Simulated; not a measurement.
W2+, configuration [Xe] 4f14 5d4 (the NIST ground configuration). All-electron calculation, Dirac Kohn-Sham, LDA (Slater exchange, Perdew-Wang correlation), spin-unpolarised, spherical densities, point nucleus; open shells fill j = l - 1/2 first. Program: a radial shooting solver on a logarithmic mesh with Libxc functionals.

Spin-orbit splittings of the eigenvalues, e(l+1/2) - e(l-1/2), with zeta = 2 splitting/(2l+1) and mean radii in bohr:

shell  occ.  splitting (eV)  zeta (eV)  <r> j=l-1/2  <r> j=l+1/2
2p        6            1351      900.9      0.06367      0.07163
3p        6           292.1      194.8       0.1907       0.2054
3d       10           63.58      25.43       0.1797       0.1843
4p        6           67.95      45.30       0.4547       0.4882
4d       10           12.52      5.008       0.5049       0.5165
4f       14           2.241     0.6404       0.6030       0.6128
5p        6           9.901      6.600        1.177        1.281
5d        4          0.8292     0.3317        1.854        1.913

Timing: the run behind this took 0.18 s of wall time on one thread (processor not recorded).
